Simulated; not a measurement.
Program: an electronic-structure code.

Input:

```yaml
crystal:
  periodic: [false, false, false]
  atoms:
    - { symbol: B, position_ang: [0.086936, 0.019518, -0.003862] }
    - { symbol: F, position_ang: [0.307002, -0.223197, 1.243386] }
    - { symbol: Cl, position_ang: [1.333185, -0.393966, -1.14883] }
    - { symbol: Cl, position_ang: [-1.484498, 0.66489, -0.507289] }
basis:
  gaussian: { orbitals: def2-SVP }
hamiltonian:
  xc: r2scan
  dispersion: d4
md:
  timestep: 8.0
  n_steps: 25
  ensemble: nve
  temperature: 500.0
  initial_velocities: maxwell_boltzmann
  seed: 910928
  temperature_schedule: [{ n_steps: 10, end_temperature: 100.0 }]
```

Launched with:

```bash
$ dft run input.yaml --threads 1 --pin off --max-ram 2048MiB --backend cpu --events-out ev --progress --plain --runs-dir out
```

Problem. What happens when this is run?

Solution. The program refused the input.

```
Error: invalid value for `md.temperature_schedule`: only applies to ensemble: nvt_langevin, nvt_nose_hoover or npt_langevin, whose set-point it moves — drop it or switch ensemble
```

Timing: the r2SCAN-D4/def2-SVP dynamics run behind this (4 atoms in its input) lasted 0.04 s of wall time on one thread of AMD EPYC 7R43 (Zen 3). The host was shared, and the program was a development build.
